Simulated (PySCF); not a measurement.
## Which setting was changed?

PySCF (NMR shieldings with GIAOs, density fitting), isolated neutral molecules in closed-shell states, PBE0-D3(BJ)/def2-SVP geometries kept fixed through all settings. Starting from PBE/pcSseg-1, one thing was changed at a time: the functional to mPW1PW91, the functional to wB97X-D, the functional to KT2, the functional to B97-2.

Changes against PBE/pcSseg-1 in 4 molecules:

```csv
molecule,changed to,mean 13C shielding (ppm),mean 1H shielding (ppm),HOMO energy (eV),mean 15N shielding (ppm)
[SiH3]/N=C1/C=CC1,mPW1PW91,+1.8,+0.22,-1.38,+1.1
[SiH3]/N=C1/C=CC1,wB97X-D,+2.2,+0.32,-3.22,+2.9
[SiH3]/N=C1/C=CC1,KT2,+9.9,+0.04,-0.14,+22.9
[SiH3]/N=C1/C=CC1,B97-2,+4.8,+0.31,-1.09,+9.8
CC#C/C=N\[SiH3],mPW1PW91,+3.1,+0.23,-1.52,-6.6
CC#C/C=N\[SiH3],wB97X-D,+4.0,+0.36,-3.40,-5.9
CC#C/C=N\[SiH3],KT2,+8.9,+0.03,-0.17,+31.9
CC#C/C=N\[SiH3],B97-2,+5.2,+0.32,-1.21,+4.7
C#CC/C=N/[SiH3],mPW1PW91,+2.6,+0.23,-1.44,-5.2
C#CC/C=N/[SiH3],wB97X-D,+3.2,+0.34,-3.30,-6.2
C#CC/C=N/[SiH3],KT2,+9.1,0.00,-0.15,+26.3
C#CC/C=N/[SiH3],B97-2,+5.1,+0.31,-1.14,+5.0
C[Si@@H]1C[C@H]1C#N,mPW1PW91,+3.4,+0.15,-1.18,-2.7
C[Si@@H]1C[C@H]1C#N,wB97X-D,+4.5,+0.24,-2.98,-1.1
C[Si@@H]1C[C@H]1C#N,KT2,+4.9,-0.03,-0.05,+18.0
C[Si@@H]1C[C@H]1C#N,B97-2,+4.1,+0.21,-0.90,+4.5
```

For `C#CC[SiH2]N=C` the PBE/pcSseg-1 run gave mean 13C shielding 96.8 ppm, mean 1H shielding 26.51 ppm, HOMO energy -5.76 eV, mean 15N shielding -149.6 ppm. The changed runs lost their labels:

| run | mean 13C shielding (ppm) | mean 1H shielding (ppm) | HOMO energy (eV) | mean 15N shielding (ppm) |
| --- | --- | --- | --- | --- |
| A | 99.6 | 26.87 | -9.08 | -150.6 |
| B | 99.1 | 26.74 | -7.21 | -150.6 |
| C | 105.5 | 26.54 | -5.90 | -118.1 |
| D | 101.6 | 26.83 | -6.92 | -138.9 |

Problem. Which run belongs to which change?

Solution. A: wB97X-D; B: mPW1PW91; C: KT2; D: B97-2.

```tsv
run	change of mean 13C shielding (ppm), here / mean of the others	change of mean 1H shielding (ppm), here / mean of the others	change of HOMO energy (eV), here / mean of the others	change of mean 15N shielding (ppm), here / mean of the others	next best match
A	+2.8 / +3.5	+0.36 / +0.32	-3.32 / -3.23	-1.0 / -2.6	mPW1PW91
B	+2.3 / +2.7	+0.23 / +0.21	-1.45 / -1.38	-1.0 / -3.4	B97-2
C	+8.7 / +8.2	+0.03 / +0.01	-0.14 / -0.13	+31.5 / +24.8	B97-2
D	+4.8 / +4.8	+0.32 / +0.29	-1.16 / -1.09	+10.7 / +6.0	mPW1PW91
```

Each run is given to the change whose mean effect on the other molecules lies nearest, every quantity measured in units of its scatter between molecules.

Problem. Would one quantity have been enough? Give each run to the change with the nearest mean effect on that quantity alone.

Solution. HOMO energy: 4 of 4 runs rightly; mean 13C shielding: 3 of 4 runs rightly; mean 1H shielding: 3 of 4 runs rightly; mean 15N shielding: 3 of 4 runs rightly.

Only sets that this rule tells apart clearly are shown.

Wall-clock times with 13 atoms in the input: B97-2/pcSseg-1 NMR shielding (5 runs), 8.8 to 15 s each; mPW1PW91/pcSseg-1 NMR shielding (5 runs), 9.2 to 15 s each; wB97X-D/pcSseg-1 NMR shielding (5 runs), 12 to 21 s each; KT2/pcSseg-1 NMR shielding (5 runs), 14 to 23 s each; PBE/pcSseg-1 NMR shielding (5 runs), 13 to 20 s each. They ran on one thread of various Arm Neoverse and Intel Xeon processors. Each time covers all that its run computed. The hosts were shared, so the times are rough.
